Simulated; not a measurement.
# Reading a saddle point

A first-order saddle point of C₂H₇AlF₂, closed shell, PBE0-D4/def2-TZVP, with one imaginary mode of 414i cm⁻¹:

| atom | x (Å) | y (Å) | z (Å) |
| --- | --- | --- | --- |
| Al1 | -0.6493 | -0.1992 | 0.0759 |
| F2 | -0.1732 | -1.3476 | -1.4200 |
| C3 | 0.1528 | -0.8284 | 1.7205 |
| F4 | -2.2942 | -0.0261 | -0.0312 |
| H5 | 0.1709 | -0.3944 | -1.6250 |
| C6 | 0.3350 | 1.1531 | -1.0980 |
| H7 | 0.0274 | -0.1010 | 2.5282 |
| H8 | 1.2249 | -1.0135 | 1.6092 |
| H9 | -0.3131 | -1.7597 | 2.0557 |
| H10 | -0.3843 | 1.9767 | -1.1479 |
| H11 | 0.6928 | 1.0610 | -2.1365 |
| H12 | 1.2101 | 1.4791 | -0.5306 |

Program: an electronic-structure code. Basis: def2-TZVPP and def2-QZVPP. Cores are frozen in the correlated methods. Extrapolation: Hartree–Fock as exp(−7.88 √X), correlation as X^−2.97.

Task: Which contacts change along the imaginary mode, and what lies on either side? (A judgement: the text doesn't fix the answer.)

Result: The calculation gives: The step is CH₃AlF₂ ([CH3][Al]([F])[F]) + CH₄ → C₂H₆AlF ([CH3][Al]([CH3])[F]) + HF (still joined by a long Al–F bond), with the molecules in contact on both sides. Shortening one way: Al1–C6, F2–H5; lengthening the same way: Al1–F2, H5–C6.
```tsv
pair	one side (Å)	saddle (Å)	other side (Å)
Al1–C6	2.79	2.04	1.94
F2–H5	2.48	1.03	0.96
Al1–F2	1.65	1.95	2.09
H5–C6	1.10	1.64	3.42
```

Task: Which side is lower, and how far does the saddle lie above each? (To be estimated.)

Result: Computed: The side with Al1–F2, H5–C6 short is lower by 1.621 eV; the saddle lies 1.958 eV above it and 0.338 eV above the other (CCSD(T) at an estimated basis limit (MP2 extrapolated from triple and quadruple zeta, plus CCSD(T) − MP2 in triple zeta); electronic energies).

T1 diagnostic: at most 0.012.

Labels in which every atom is bracketed show which atoms are joined, not bond orders.

For scale, one of the runs: CCSD(T)/def2-TZVPP, 264 basis functions, launched by `dft run in.yaml --threads 8 --pin off --events-out ev --progress --plain --max-ram 19148MiB`. Hardware: 8 CPU threads of an Intel Xeon Platinum 8559C, shared host. Wall time 33 s; peak host memory 6.7 GiB.
